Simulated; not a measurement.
Molecule: sum formula H₂OF, net charge -1, singlet state. It need not be the lowest isomer of its formula. 
Structure (B3LYP-D3(BJ)/def2-TZVP minimum search):
SMILES: O.[F-]
```xyz
4

F     -0.2200    -1.0766     0.5531
O      0.1249     1.0498    -0.5670
H      1.0538     1.1886    -0.3606
H     -0.0725     0.1024    -0.0814
```
Charge -1, spin multiplicity 1.

Parts of the frozen-core correlation energy in cc-pVDZ (hartree). Frozen orbitals: 2; correlated occupied orbitals by spin: 8 and 8; virtual: 28 and 28. No spin-orbit coupling. Non-relativistic.

| term | value |
|---|---|
| reference (HF) | -175.44907 |
| MP2 opposite-spin | ___ |
| MP2 same-spin | ___ |
| CCSD correlation | -0.41456 |
| (T) | ___ |
| CCSDT minus CCSD(T) | -0.00021 |
| T1 diagnostic | 0.008 |
| largest doubles amplitude | 0.037 |

Fill in the missing entries.


- MP2 opposite-spin, value: -0.29663
- MP2 same-spin, value: -0.10764
- (T), value: -0.00507
